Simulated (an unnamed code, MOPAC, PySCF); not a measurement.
Stepwise substitution at one centre (B CH3-SiH3). Gas-phase values, no solvent. Strings in code marks are SMILES.

Quantity: vertical ionisation energy (energy after one electron is removed minus that of the parent at the parent's geometry), in eV.

Level 1: frozen-core CCSD(T)/cc-pVTZ // PBE0-D3(BJ)/def2-TZVP (unnamed code)
Level 2: TPSSh-D3(BJ)/def2-TZVP // PBE0-D3(BJ)/def2-TZVP (PySCF)
Level 3: minus the HOMO energy of HF/3-21G // PBE0-D3(BJ)/def2-TZVP (PySCF)
Level 4: minus the HOMO energy of PM7 // PBE0-D3(BJ)/def2-TZVP (MOPAC)

| species | level 1 | level 2 | level 3 | level 4 |
|---|---|---|---|---|
| `[SiH3]B([SiH3])[SiH3]` | 9.96 | 9.58 | 10.76 | 10.40 |
| `CB(C)[SiH3]` | 9.81 | 9.47 | 10.44 | 9.87 |
| `CB([SiH3])[SiH3]` | 9.49 | 9.16 | 10.14 | 9.81 |
